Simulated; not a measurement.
Values are calculated unless marked as measured or tabulated.
Bk2+, configuration [Rn] 5f9. Code: a radial shooting solver on a logarithmic mesh with Libxc functionals. Model: Dirac Kohn-Sham, RPBE, spin-unpolarised, spherical densities, point nucleus; open shells fill j = l - 1/2 first.

Unscreened Slater integrals over Kohn-Sham orbitals (hartree). Large and small components are both included. Empty in this configuration: 7s1/2.

F0(5f7/2,5f7/2): 0.73264
F2(5f7/2,5f7/2): 0.35563
F4(5f7/2,5f7/2): 0.22963
F6(5f7/2,5f7/2): 0.16771
F0(5f7/2,5f5/2): 0.74515
F2(5f7/2,5f5/2): 0.36238
F4(5f7/2,5f5/2): 0.23424
G2(5f7/2,5f5/2): 0.36185
G4(5f7/2,5f5/2): 0.23397
G6(5f7/2,5f5/2): 0.17098
F0(5f7/2,6p3/2): 0.58046
F2(5f7/2,6p3/2): 0.25266
G2(5f7/2,6p3/2): 0.16889
G4(5f7/2,6p3/2): 0.12321
F0(5f7/2,6p1/2): 0.64858
G4(5f7/2,6p1/2): 0.16550
F0(5f7/2,7s1/2): 0.33231
G3(5f7/2,7s1/2): 0.023167
F0(5f5/2,5f5/2): 0.75822
F2(5f5/2,5f5/2): 0.36977
F4(5f5/2,5f5/2): 0.23936
F0(5f5/2,6p3/2): 0.58621
F2(5f5/2,6p3/2): 0.25082
G2(5f5/2,6p3/2): 0.16197
G4(5f5/2,6p3/2): 0.11905
F0(5f5/2,6p1/2): 0.65660
G2(5f5/2,6p1/2): 0.22632
F0(5f5/2,7s1/2): 0.33348
G3(5f5/2,7s1/2): 0.021429
F0(6p3/2,6p3/2): 0.51516
F2(6p3/2,6p3/2): 0.28116
F0(6p3/2,6p1/2): 0.55297
G2(6p3/2,6p1/2): 0.27925
F0(6p3/2,7s1/2): 0.32024
G1(6p3/2,7s1/2): 0.042931
F0(6p1/2,6p1/2): 0.60467
F0(6p1/2,7s1/2): 0.32679
G1(6p1/2,7s1/2): 0.023162
F0(7s1/2,7s1/2): 0.26608

Run time: the run behind this needed 0.36 s of wall time on one thread (processor not recorded).
